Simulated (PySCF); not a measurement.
# Multinuclear NMR of C4H10O2Si2

Geometry (Å), atoms numbered from 1 in this order:
```xyz
18

C    -2.698    0.443    0.953
C    -2.240    0.550   -0.477
O    -2.881    1.132   -1.325
Si   -0.604   -0.266   -0.981
C     0.045   -1.729    0.034
C     0.800   -0.439    0.305
O     2.108   -0.406   -0.134
Si    3.113    0.843   -0.354
H    -1.904    0.764    1.623
H    -2.920   -0.601    1.171
H    -3.591    1.043    1.115
H    -0.236   -0.160   -2.378
H    -0.506   -2.147    0.865
H     0.629   -2.478   -0.481
H     0.693   -0.018    1.304
H     4.265    0.124   -0.870
H     2.544    1.813   -1.294
H     3.373    1.537    0.912
```

Averaged over atoms made equivalent by symmetry, fast rotation or ring inversion, isolated molecule, no relativistic terms, a single conformation. Geometry from GFN2-xTB; NMR shieldings at PBE0/pcSseg-1/GIAO; PySCF.

Problem. Predict the ²⁹Si NMR data.

Solution. 
```json
{"atoms": "Si8", "environment": "silicon bonded to O, 3 H", "σ (ppm)": "385.3", "δ (ppm)": "-36.8"}
{"atoms": "Si4", "environment": "silicon bonded to 3 C, H, in a 3-membered ring", "σ (ppm)": "486.4", "δ (ppm)": "-119.8"}
```

Shieldings were converted by a linear fit to measured shifts: ²⁹Si (scatter 8.9 ppm rms, 25.8 ppm with the 6 outliers that the fit left out vs TMS, solution or neat liquid). A few per cent of atoms miss by over 2 rms, more outside the fitted compound classes.

On a 400 MHz spectrometer ²⁹Si resonates near 79.5 MHz, so 1 ppm is 79.5 Hz.

Problem. Where does ¹⁷O resonate?

Solution. 
```tsv
atoms	environment	σ (ppm)	δ (ppm)
O3	carbonyl oxygen	-522.8	742.9
O7	oxygen bonded to C, Si	312.7	-18.2
```

Shieldings were converted by a linear fit to measured shifts: ¹⁷O: δ = 266.70 − 0.911σ (rms 10.7 ppm, 155 shifts, 12.2 ppm with the 3 outliers that the fit left out vs liquid water, solution or neat liquid). A few per cent of atoms miss by over 2 rms, more outside the fitted compound classes.

On a 600 MHz spectrometer ¹⁷O resonates near 81.3 MHz, so 1 ppm is 81.3 Hz.

Timing: the PBE0/pcSseg-1 NMR shielding run behind this (18 atoms in its input) took 42 s (wall time) on one thread of Arm Neoverse V1, with a peak memory of 0.92 GiB. The host was shared with other jobs.
